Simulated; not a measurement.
Reactions of C$_{2}$H$_{7}$B$_{2}$ClO (`CCB(O)BCl`).

Calculated with an electronic-structure code (gas phase, PBE0-D4/def2-TZVP geometries, no zero-point term in ΔE). CCSD(T)/CBS adds triple-zeta CCSD(T) − MP2 to the extrapolated MP2 energy (def2 sets, frozen cores). This one scheme is used for every species. Functionals use def2-TZVPP. Each species was taken in one conformer, which may not be the lowest. Close contacts that the SMILES don't draw, and that count in the energies: O···B 1.68 Å in `BCO`.

```tsv
reaction	ωB97M-V (kJ/mol)	B2PLYP (kJ/mol)	PBE-D4 (kJ/mol)	CCSD(T)/CBS(def2) (kJ/mol)
`CCB(O)BCl` + CH₃NH₂ → `CNBCl` + `CCBO`	-178	-180	-170	-172
`CCB(O)BCl` + NH₃ → `NBCl` + `CCBO`	-167	-170	-158	-159
`CCB(O)BCl` + CH₃OH → `COBCl` + `CCBO`	-176	-180	-166	-170
`CCB(O)BCl` + `C=C(F)S` → `CCB(O)S` + `C=C(F)BCl`	-175	-176	-168	-173
`CCB(O)BCl` + `O[SiH3]` → `CCB(O)O` + `[SiH3]BCl`	-61	-59	-69	-57
`CCB(O)BCl` + `CC(O)(O)F` → `CC(O)(F)BCl` + `CCB(O)O`	-165	-167	-157	-164
`CCB(O)BCl` + `N=C=O` → `O=C=NBCl` + `CCBO`	-135	-141	-129	-130
`CCB(O)BCl` + `BCO` → `BCBCl` + `CCB(O)O`	-288	-291	-269	-287
```

Largest T1 diagnostic: 0.018, for `N=C=O`.

Wall times of runs on species here (4 to 13 atoms): PBE-D4/def2-TZVPP single point (20 runs), 1.1 to 6.5 s each; PBE0-D4/def2-TZVP vibrational analysis (18 runs), 7.5 s to 4.5 min each. They ran on 2 to 4 threads of various AMD EPYC, Arm Neoverse and Intel Xeon processors (where recorded). Some hosts were shared, and the program was a development build.
